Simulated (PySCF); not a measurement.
PySCF input for Ga(Cp) (C5H5Ga), SMILES [Ga+].c1c[cH-]cc1 (of its parts, which are bonded in the computed structure), neutral, multiplicity 1, ωB97X-D3(BJ)/def2-SVP. 

```python
import numpy as np
from pyscf import gto, scf, dft
from pyscf.geomopt import geometric_solver

mol = gto.M(
    atom='''
    Ga   -0.00000000   -0.00000000   -1.17959372
    C     0.70323809   -0.96792419    1.02994020
    C    -0.70323810   -0.96792419    1.02994020
    C    -1.13786313    0.36971415    1.02994020
    C     0.00000001    1.19642011    1.02994019
    C     1.13786314    0.36971414    1.02994019
    H     1.33448655   -1.83676317    1.13383987
    H    -1.33448657   -1.83676317    1.13383987
    H    -2.15924460    0.70158111    1.13383986
    H     0.00000001    2.27036415    1.13383986
    H     2.15924461    0.70158109    1.13383986
    ''',
    basis='def2-SVP',
    charge=0,
    spin=0,
    max_memory=1600,
    verbose=3,
)
mf = dft.RKS(mol, xc='wb97x-d3bj').density_fit(auxbasis='def2-universal-jkfit')
mf.grids.level = 3
mf.conv_tol = 1e-9
mf.max_cycle = 100
mf.kernel()
grad = mf.nuc_grad_method()
grad.grid_response = mol.nao <= 150
conv, mol_eq = geometric_solver.kernel(grad, convergence_set='GAU_TIGHT', maxsteps=100)
print(mol_eq.tostring(format='xyz'))
mf.reset(mol_eq)
mf.kernel()
```

Program output:

```
[...]
2 C     0.0000049390    -0.0000077345    -0.0000018838
3 C     0.0000037170     0.0000084770    -0.0000049851
4 C    -0.0000015683     0.0000014909     0.0000074390
5 C     0.0000018224     0.0000015797    -0.0000047221
6 H     0.0000009516    -0.0000012313    -0.0000040989
7 H    -0.0000023726    -0.0000004478     0.0000015631
8 H    -0.0000003673    -0.0000018451     0.0000022713
9 H     0.0000001649    -0.0000014884    -0.0000035908
10 H    -0.0000009748    -0.0000003048     0.0000047229
----------------------------------------------
cycle 24: E = -2118.06961757  dE = -4.57908e-08  norm(grad) = 2.10533e-05
Step   23 : Displace = 1.816e-04/3.810e-04 (rms/max) Trust = 1.430e-02 (+) Grad = 6.348e-06/1.051e-05 (rms/max) E (change) = -2118.0696175742 (-4.579e-08) Quality = 1.179
Hessian Eigenvalues: 1.12092e-04 1.07043e-02 1.47172e-02 ... 5.81663e-01 7.50671e-01 8.45301e-01

Geometry optimization cycle 25
Cartesian coordinates (Angstrom)
 Atom        New coordinates             dX        dY        dZ
  Ga   0.002771  -0.094306  -1.135114    0.000087 -0.000433  0.000030
   C   0.711259  -0.969128   1.117081   -0.000007  0.000051  0.000236
   C  -0.711755  -0.969157   1.115178   -0.000013  0.000062  0.000257
   C  -1.151485   0.382780   1.051037   -0.000013  0.000033 -0.000083
   C  -0.000155   1.218374   1.013397   -0.000007  0.000024 -0.000317
   C   1.151104   0.382828   1.054126   -0.000007  0.000035 -0.000088
   H   1.352411  -1.849986   1.174218   -0.000015  0.000067  0.000537
   H  -1.353024  -1.850040   1.170596   -0.000000  0.000067  0.000447
   H  -2.188992   0.720162   1.048757   -0.000008  0.000048 -0.000217
   H  -0.000128   2.308758   0.977125   -0.000006  0.000019 -0.000520
   H   2.188598   0.720257   1.054626   -0.000005  0.000034 -0.000259
converged SCF energy = -2118.06961757562
--------------- DFRKS_Scanner gradients ---------------
         x                y                z
0 Ga    -0.0000002856     0.0000003788    -0.0000000468
1 C    -0.0000001642    -0.0000001365    -0.0000007555
2 C     0.0000000668    -0.0000009982     0.0000014162
3 C     0.0000006136     0.0000009145    -0.0000008108
4 C    -0.0000004404    -0.0000008859    -0.0000005869
5 C     0.0000004727     0.0000004390     0.0000008692
6 H     0.0000001122     0.0000001657     0.0000003056
7 H    -0.0000002693     0.0000004008     0.0000003674
8 H    -0.0000001843    -0.0000004886    -0.0000001383
9 H     0.0000001322     0.0000003165    -0.0000002155
10 H    -0.0000001041    -0.0000000981    -0.0000003369
----------------------------------------------
cycle 25: E = -2118.06961758  dE = -1.37106e-09  norm(grad) = 3.05067e-06
Step   24 : Displace = 5.131e-05/1.045e-04 (rms/max) Trust = 2.023e-02 (+) Grad = 9.198e-07/1.734e-06 (rms/max) E (change) = -2118.0696175756 (-1.371e-09) Quality = 0.806
Hessian Eigenvalues: 1.94026e-04 9.25711e-03 1.47056e-02 ... 5.81560e-01 7.50236e-01 8.39125e-01

Geometry optimization cycle 26
Cartesian coordinates (Angstrom)
 Atom        New coordinates             dX        dY        dZ
  Ga   0.002837  -0.090287  -1.135283    0.000066  0.004019 -0.000169
   C   0.711254  -0.969613   1.115145   -0.000004 -0.000486 -0.001936
   C  -0.711774  -0.969609   1.113391   -0.000018 -0.000453 -0.001787
   C  -1.151507   0.382418   1.051883   -0.000022 -0.000362  0.000846
   C  -0.000165   1.218083   1.015698   -0.000010 -0.000291  0.002301
   C   1.151098   0.382459   1.054783   -0.000006 -0.000369  0.000657
   H   1.352390  -1.850577   1.170730   -0.000020 -0.000590 -0.003488
   H  -1.353005  -1.850621   1.167086    0.000019 -0.000581 -0.003510
   H  -2.189001   0.719846   1.050213   -0.000009 -0.000316  0.001456
   H  -0.000138   2.308543   0.981687   -0.000010 -0.000215  0.004561
   H   2.188596   0.719887   1.055656   -0.000001 -0.000371  0.001030
converged SCF energy = -2118.06961756652
--------------- DFRKS_Scanner gradients ---------------
         x                y                z
0 Ga     0.0000042395     0.0000041020     0.0000068432
1 C     0.0000102258    -0.0000071655    -0.0000172506
2 C    -0.0000118771     0.0000161509     0.0000067715
3 C    -0.0000070456    -0.0000165145     0.0000101054
4 C     0.0000025912    -0.0000051441    -0.0000178473
5 C    -0.0000038431    -0.0000017290     0.0000130029
6 H    -0.0000014717     0.0000025716     0.0000098614
7 H     0.0000044852     0.0000012582    -0.0000033561
8 H     0.0000006740     0.0000029518    -0.0000053175
9 H    -0.0000000548     0.0000031123     0.0000087534
10 H     0.0000020747     0.0000003960    -0.0000117100
----------------------------------------------
cycle 26: E = -2118.06961757  dE = 9.09722e-09  norm(grad) = 4.84793e-05
Step   25 : Displace = 1.213e-04/2.465e-04 (rms/max) Trust = 2.861e-02 (+) Grad = 1.462e-05/2.130e-05 (rms/max) E (change) = -2118.0696175665 (+9.097e-09) Quality = -1.984
Poor-quality step dominated by net translation/rotation detected; will project out net forces and torques past this point.
Not rejecting step - energy change meets convergence criteria
Hessian Eigenvalues: 3.73031e-04 1.27092e-02 1.47215e-02 ... 5.81784e-01 7.52090e-01 8.46597e-01

Geometry optimization cycle 27
Cartesian coordinates (Angstrom)
 Atom        New coordinates             dX        dY        dZ
  Ga   0.002753  -0.090417  -1.135287   -0.000085 -0.000129 -0.000003
   C   0.711259  -0.969595   1.115172    0.000004  0.000018  0.000027
   C  -0.711760  -0.969608   1.113380    0.000013  0.000001 -0.000012
   C  -1.151490   0.382438   1.051858    0.000017  0.000020 -0.000026
   C  -0.000156   1.218102   1.015700    0.000009  0.000019  0.000002
   C   1.151104   0.382475   1.054791    0.000006  0.000016  0.000008
   H   1.352403  -1.850560   1.170700    0.000013  0.000016 -0.000030
   H  -1.353010  -1.850609   1.167101   -0.000006  0.000012  0.000016
   H  -2.188990   0.719846   1.050220    0.000011 -0.000001  0.000007
   H  -0.000129   2.308557   0.981615    0.000009  0.000014 -0.000072
   H   2.188600   0.719900   1.055752    0.000004  0.000013  0.000096
converged SCF energy = -2118.06961757297
--------------- DFRKS_Scanner gradients ---------------
         x                y                z
0 Ga     0.0000017961     0.0000012009     0.0000029219
1 C     0.0000020706    -0.0000013678    -0.0000105901
2 C    -0.0000030319     0.0000049118     0.0000033505
3 C    -0.0000025463    -0.0000063072     0.0000064352
4 C     0.0000008478    -0.0000010383    -0.0000104618
5 C    -0.0000014688    -0.0000021253     0.0000092739
6 H    -0.0000007045     0.0000011730     0.0000060435
7 H     0.0000018965     0.0000004139    -0.0000023125
8 H     0.0000006849     0.0000011743    -0.0000030978
9 H    -0.0000000449     0.0000018396     0.0000054539
10 H     0.0000005146     0.0000001128    -0.0000070195
----------------------------------------------
cycle 27: E = -2118.06961757  dE = -6.45559e-09  norm(grad) = 2.46839e-05
Step   26 : Displace = 5.860e-05/1.277e-04 (rms/max) Trust = 6.067e-05 (-) Grad = 7.437e-06/1.083e-05 (rms/max) E (change) = -2118.0696175730 (-6.456e-09) Quality = 1.120
Hessian Eigenvalues: 3.81248e-04 1.07872e-02 1.47282e-02 ... 5.80797e-01 7.48974e-01 8.37855e-01

Geometry optimization cycle 28
Cartesian coordinates (Angstrom)
 Atom        New coordinates             dX        dY        dZ
  Ga   0.002667  -0.089994  -1.135314   -0.000086  0.000423 -0.000027
   C   0.711267  -0.969644   1.114978    0.000008 -0.000049 -0.000194
   C  -0.711746  -0.969667   1.113161    0.000014 -0.000058 -0.000219
   C  -1.151477   0.382407   1.051922    0.000013 -0.000030  0.000065
   C  -0.000149   1.218077   1.015981    0.000006 -0.000026  0.000282
   C   1.151110   0.382442   1.054863    0.000007 -0.000033  0.000071
   H   1.352420  -1.850626   1.170196    0.000017 -0.000065 -0.000504
   H  -1.353015  -1.850665   1.166737   -0.000005 -0.000057 -0.000364
   H  -2.188985   0.719795   1.050419    0.000005 -0.000051  0.000198
   H  -0.000122   2.308533   0.982027    0.000007 -0.000024  0.000412
   H   2.188605   0.719868   1.056027    0.000005 -0.000032  0.000275
converged SCF energy = -2118.0696175757
--------------- DFRKS_Scanner gradients ---------------
         x                y                z
0 Ga     0.0000001228     0.0000009314    -0.0000005141
1 C    -0.0000004523    -0.0000007590     0.0000000813
2 C     0.0000016882    -0.0000028427     0.0000009598
3 C     0.0000023245     0.0000045598    -0.0000000185
4 C    -0.0000006771     0.0000005477     0.0000004577
5 C    -0.0000012024     0.0000020029    -0.0000007784
6 H     0.0000004425    -0.0000008119    -0.0000002312
7 H    -0.0000011878    -0.0000009237    -0.0000000273
8 H    -0.0000008896    -0.0000004677    -0.0000001669
9 H    -0.0000000226    -0.0000019600     0.0000000218
10 H    -0.0000001532    -0.0000002368     0.0000002417
----------------------------------------------
cycle 28: E = -2118.06961758  dE = -2.72166e-09  norm(grad) = 7.42997e-06
Step   27 : Displace = 6.337e-05/1.382e-04 (rms/max) Trust = 8.580e-05 (+) Grad = 2.242e-06/5.248e-06 (rms/max) E (change) = -2118.0696175757 (-2.722e-09) Quality = 0.912
Hessian Eigenvalues: 3.83488e-04 1.12099e-02 1.47254e-02 ... 5.82348e-01 7.50936e-01 8.40218e-01

Geometry optimization cycle 29
Cartesian coordinates (Angstrom)
 Atom        New coordinates             dX        dY        dZ
  Ga   0.002659  -0.090039  -1.135312   -0.000008 -0.000045  0.000002
   C   0.711267  -0.969638   1.114997    0.000000  0.000006  0.000019
   C  -0.711746  -0.969660   1.113174   -0.000000  0.000006  0.000014
   C  -1.151478   0.382409   1.051912   -0.000001  0.000001 -0.000010
   C  -0.000148   1.218079   1.015956    0.000001  0.000002 -0.000026
   C   1.151112   0.382445   1.054859    0.000002  0.000003 -0.000003
   H   1.352419  -1.850618   1.170239   -0.000001  0.000008  0.000043
   H  -1.353011  -1.850659   1.166769    0.000004  0.000006  0.000032
   H  -2.188984   0.719800   1.050405    0.000001  0.000005 -0.000014
   H  -0.000122   2.308537   0.981983    0.000001  0.000004 -0.000044
   H   2.188607   0.719871   1.056014    0.000002  0.000004 -0.000013
converged SCF energy = -2118.06961757578
--------------- DFRKS_Scanner gradients ---------------
         x                y                z
0 Ga    -0.0000001086     0.0000007880    -0.0000000275
1 C    -0.0000004623    -0.0000007118    -0.0000000689
2 C     0.0000010476    -0.0000013123     0.0000002512
3 C     0.0000001389     0.0000001958     0.0000002221
4 C     0.0000001262    -0.0000002521    -0.0000004198
5 C     0.0000001485    -0.0000003140    -0.0000000049
6 H    -0.0000003416     0.0000005801     0.0000001500
7 H    -0.0000000210     0.0000004673     0.0000000988
8 H    -0.0000006248    -0.0000000585    -0.0000000269
9 H    -0.0000000090     0.0000005623    -0.0000001269
10 H     0.0000000771     0.0000000133    -0.0000000712
----------------------------------------------
cycle 29: E = -2118.06961758  dE = -8.8221e-11  norm(grad) = 2.48336e-06
Step   28 : Displace = 4.843e-06/1.011e-05 (rms/max) Trust = 1.213e-04 (+) Grad = 7.264e-07/1.624e-06 (rms/max) E (change) = -2118.0696175758 (-8.822e-11) Quality = 1.766
Hessian Eigenvalues: 3.83488e-04 1.12099e-02 1.47254e-02 ... 5.82348e-01 7.50936e-01 8.40218e-01
Converged! =D

11
XYZ from PySCF
Ga          0.00265887       -0.09003899       -1.13531206
C           0.71126714       -0.96963831        1.11499724
C          -0.71174606       -0.96966021        1.11317413
C          -1.15147815        0.38240874        1.05191238
C          -0.00014842        1.21807858        1.01595580
C           1.15111242        0.38244501        1.05485948
H           1.35241859       -1.85061776        1.17023895
H          -1.35301089       -1.85065888        1.16676945
H          -2.18898385        0.71979992        1.05040453
H          -0.00012168        2.30853671        0.98198335
H           2.18860695        0.71987140        1.05601401
converged SCF energy = -2118.06961757577
```

Self-consistency was reached.

Cost: roughly 10 core-minutes.
